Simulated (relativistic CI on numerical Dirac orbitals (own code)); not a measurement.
**Forbidden transitions in Cf⁷³⁺**

Computed by Dirac-Coulomb-Breit CI, KLI orbitals optimised for each configuration, model QED (radiative potential, 1s self-energy scaled to tabulated hydrogen-like ionisation energies), unscaled Slater integrals (own radial code, finite nucleus).

CI space (outside the closed core [Ne]): 3s2 3p6 3d7, 3s2 3p5 3d8, 3s2 3p4 3d9, 3s 3p6 3d8, 3p6 3d9, 3s 3p5 3d9, 3s2 3p6 3d6 4s, 3s2 3p6 3d6 4p, 3s2 3p4 3d8 4s, 3s2 3p6 3d6 4d, 3s2 3p5 3d7 4s, 3s2 3p4 3d8 4p, 3s2 3p6 3d6 4f, 3s2 3p5 3d7 4p, 3s2 3p6 3d5 4s2, 3s 3p6 3d7 4s. Levels of other configurations are missing.

| λ vac (nm) | Lower | Upper | Type | A (s⁻¹) | E lower (Ry) | E upper (Ry) |
| --- | --- | --- | --- | --- | --- | --- |
| 0.34884 | 3s2 3p6 3d7 4F_9/2 [1] | 3s2 3p6 3d6 4s 6D_9/2 [130] | E2 | 2.30e+10 | 0.000 | 261.229 |
| 0.34886 | 3s2 3p6 3d7 4F_9/2 [1] | 3s2 3p6 3d6 4s 6D_7/2 [129] | E2 | 3.33e+09 | 0.000 | 261.211 |
| 0.35081 | 3s2 3p6 3d7 2P_3/2 [2] | 3s2 3p6 3d6 4s 6D_7/2 [129] | E2 | 3.73e+09 | 1.448 | 261.211 |
| 0.35199 | 3s2 3p6 3d7 2D_5/2 [3] | 3s2 3p6 3d6 4s 6D_7/2 [129] | E2 | 3.20e+09 | 2.320 | 261.211 |
| 0.37417 | 3s2 3p6 3d7 4F_9/2 [1] | 3s2 3p6 3d6 4s 4P_5/2 [115] | E2 | 5.73e+10 | 0.000 | 243.542 |
| 0.37418 | 3s2 3p6 3d7 2D_5/2 [3] | 3s2 3p6 3d6 4s 4P_1/2 [119] | E2 | 1.07e+11 | 2.320 | 245.857 |
| 0.37516 | 3s2 3p6 3d7 4F_9/2 [1] | 3s2 3p6 3d6 4s 2F_7/2 [112] | E2 | 8.77e+10 | 0.000 | 242.898 |
| 0.37573 | 3s2 3p6 3d7 4F_9/2 [1] | 3s2 3p6 3d6 4s 4F_9/2 [111] | E2 | 5.49e+10 | 0.000 | 242.531 |
| 0.37608 | 3s2 3p6 3d7 2P_3/2 [2] | 3s2 3p6 3d6 4s 2D_3/2 [116] | E2 | 9.58e+10 | 1.448 | 243.754 |
| 0.37612 | 3s2 3p6 3d7 4F_7/2 [4] | 3s2 3p6 3d6 4s 6D_7/2 [129] | E2 | 8.23e+09 | 18.929 | 261.211 |
| 0.37641 | 3s2 3p6 3d7 2P_3/2 [2] | 3s2 3p6 3d6 4s 4P_5/2 [115] | E2 | 1.14e+10 | 1.448 | 243.542 |
| 0.37702 | 3s2 3p6 3d7 4F_9/2 [5] | 3s2 3p6 3d6 4s 6D_7/2 [129] | E2 | 5.14e+09 | 19.506 | 261.211 |
| 0.37741 | 3s2 3p6 3d7 2P_3/2 [2] | 3s2 3p6 3d6 4s 2F_7/2 [112] | E2 | 2.24e+10 | 1.448 | 242.898 |
| 0.37744 | 3s2 3p6 3d7 2D_5/2 [3] | 3s2 3p6 3d6 4s 2D_3/2 [116] | E2 | 4.47e+10 | 2.320 | 243.754 |
| 0.37777 | 3s2 3p6 3d7 2D_5/2 [3] | 3s2 3p6 3d6 4s 4P_5/2 [115] | E2 | 1.37e+10 | 2.320 | 243.542 |
| 0.37829 | 3s2 3p6 3d7 4P_5/2 [7] | 3s2 3p6 3d6 4s 6D_7/2 [129] | E2 | 1.68e+10 | 20.316 | 261.211 |
| 0.37878 | 3s2 3p6 3d7 2D_5/2 [3] | 3s2 3p6 3d6 4s 2F_7/2 [112] | E2 | 5.17e+10 | 2.320 | 242.898 |
| 0.37936 | 3s2 3p6 3d7 2D_5/2 [3] | 3s2 3p6 3d6 4s 4F_9/2 [111] | E2 | 5.12e+09 | 2.320 | 242.531 |
| 0.38043 | 3s2 3p6 3d7 2F_5/2 [11] | 3s2 3p6 3d6 4s 6D_7/2 [129] | E2 | 2.21e+09 | 21.672 | 261.211 |
| 4.1180 | 3s2 3p6 3d7 4P_5/2 [7] | 3s2 3p6 3d7 2D_5/2 [18] | M1 | 5.74e+07 | 20.316 | 42.445 |
| 4.2509 | 3s2 3p6 3d7 2D_5/2 [3] | 3s2 3p6 3d7 2D_3/2 [12] | M1 | 4.54e+07 | 2.320 | 23.758 |
| 4.3866 | 3s2 3p6 3d7 2F_5/2 [11] | 3s2 3p6 3d7 2D_5/2 [18] | M1 | 7.95e+07 | 21.672 | 42.445 |
| 4.3986 | 3s2 3p6 3d7 4F_7/2 [4] | 3s2 3p6 3d7 2G_7/2 [17] | M1 | 5.87e+07 | 18.929 | 39.647 |
| 4.4785 | 3s2 3p6 3d7 4F_9/2 [1] | 3s2 3p6 3d7 2H_11/2 [8] | M1 | 9.93e+06 | 0.000 | 20.347 |
| 4.4831 | 3s2 3p6 3d7 4F_5/2 [13] | 3s2 3p6 3d7 2D_3/2 [23] | M1 | 2.99e+08 | 38.542 | 58.869 |
| 4.5244 | 3s2 3p6 3d7 4F_9/2 [5] | 3s2 3p6 3d7 2G_7/2 [17] | M1 | 7.97e+07 | 19.506 | 39.647 |
| 4.5868 | 3s2 3p6 3d7 4F_9/2 [5] | 3s2 3p6 3d7 2H_9/2 [15] | M1 | 1.12e+08 | 19.506 | 39.373 |
| 4.6010 | 3s2 3p6 3d7 4P_3/2 [14] | 3s2 3p6 3d7 2D_3/2 [23] | M1 | 1.51e+08 | 39.063 | 58.869 |
| 4.6462 | 3s2 3p6 3d7 4F_7/2 [4] | 3s2 3p6 3d7 4F_5/2 [13] | M1 | 3.13e+08 | 18.929 | 38.542 |
| 4.6718 | 3s2 3p6 3d7 4F_9/2 [1] | 3s2 3p6 3d7 4F_9/2 [5] | M1 | 1.19e+08 | 0.000 | 19.506 |
| 4.7091 | 3s2 3p6 3d7 2D_5/2 [3] | 3s2 3p6 3d7 2F_5/2 [11] | M1 | 5.25e+07 | 2.320 | 21.672 |
| 4.7308 | 3s2 3p6 3d7 2P_1/2 [9] | 3s2 3p6 3d7 4P_1/2 [16] | M1 | 1.86e+08 | 20.371 | 39.634 |
| 4.7898 | 3s2 3p6 3d7 2H_11/2 [8] | 3s2 3p6 3d7 2H_9/2 [15] | M1 | 7.19e+07 | 20.347 | 39.373 |
| 4.7940 | 3s2 3p6 3d7 4P_3/2 [6] | 3s2 3p6 3d7 4P_3/2 [14] | M1 | 1.66e+08 | 20.055 | 39.063 |
| 4.8046 | 3s2 3p6 3d7 2D_5/2 [3] | 3s2 3p6 3d7 2F_7/2 [10] | M1 | 1.85e+07 | 2.320 | 21.287 |
| 4.8141 | 3s2 3p6 3d7 4F_9/2 [1] | 3s2 3p6 3d7 4F_7/2 [4] | M1 | 2.03e+08 | 0.000 | 18.929 |
| 4.8156 | 3s2 3p6 3d7 2P_3/2 [2] | 3s2 3p6 3d7 2P_1/2 [9] | M1 | 1.46e+08 | 1.448 | 20.371 |
| 4.8296 | 3s2 3p6 3d7 2P_3/2 [2] | 3s2 3p6 3d7 4P_5/2 [7] | M1 | 6.22e+07 | 1.448 | 20.316 |
| 4.8609 | 3s2 3p6 3d7 4P_5/2 [7] | 3s2 3p6 3d7 4P_3/2 [14] | M1 | 1.53e+08 | 20.316 | 39.063 |
| 4.8763 | 3s2 3p6 3d7 2D_3/2 [12] | 3s2 3p6 3d7 2D_5/2 [18] | M1 | 5.62e+07 | 23.758 | 42.445 |
| 4.8974 | 3s2 3p6 3d7 2P_3/2 [2] | 3s2 3p6 3d7 4P_3/2 [6] | M1 | 9.76e+07 | 1.448 | 20.055 |
| 4.9291 | 3s2 3p6 3d7 4P_3/2 [6] | 3s2 3p6 3d7 4F_5/2 [13] | M1 | 4.37e+07 | 20.055 | 38.542 |
| 5.0637 | 3s2 3p6 3d7 2D_5/2 [3] | 3s2 3p6 3d7 4P_5/2 [7] | M1 | 5.61e+07 | 2.320 | 20.316 |
| 5.1384 | 3s2 3p6 3d7 2D_5/2 [3] | 3s2 3p6 3d7 4P_3/2 [6] | M1 | 1.15e+08 | 2.320 | 20.055 |
| 5.4866 | 3s2 3p6 3d7 2D_5/2 [3] | 3s2 3p6 3d7 4F_7/2 [4] | M1 | 2.23e+07 | 2.320 | 18.929 |

Terms are leading LS components. Brackets give the number of a level in order of energy, since labels repeat. The list gives strong lines, with weight on those to low levels, among the lowest 200 of 2750 levels, so that lines to higher ones, which can be the strongest, are missing. Levels whose partners in the same complex of configurations lie outside the list can be far off, and so can their lines. Rates are taken at the computed energies, electric ones in the length gauge.

At this charge energies of transitions that change n are usually good to better than 1 %, and those within a shell (Δn = 0) to a few per cent.

LS names give the leading component of a level, which can be under half, so a name can repeat, a term be missing and a line seem to break the LS rules.

Run time: the run behind this took 1 s of wall time on one thread (processor not recorded).
